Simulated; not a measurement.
Input:

Input:
```yaml
crystal:
  periodic: [false, false, false]
  atoms:
    - {symbol: O, position_ang: [0.02270856, 0.01175974, -1.23021290]}
    - {symbol: N, position_ang: [-0.00000000, 0.00000000, 0.00000000]}
    - {symbol: O, position_ang: [1.01027074, 0.29639100, 0.63685411]}
    - {symbol: O, position_ang: [-1.03297929, -0.30815073, 0.59335878]}
basis:
  gaussian:
    orbitals: STO-3G
magnetization: {spin_polarized: true, initial_magnetization: 1}
correlation: {method: fci, electrons: outside_noble_gas}
```

Problem. What final total energy does it print?

Solution. -275.26191 Eh (FCI/STO-3G). The basis has 20 functions.

It need not be the lowest isomer of its formula.

The UHF determinant of this NO3 radical is spin-contaminated (<S^2> is 1.55), but the FCI state is a pure doublet (<S^2> is 0.75).
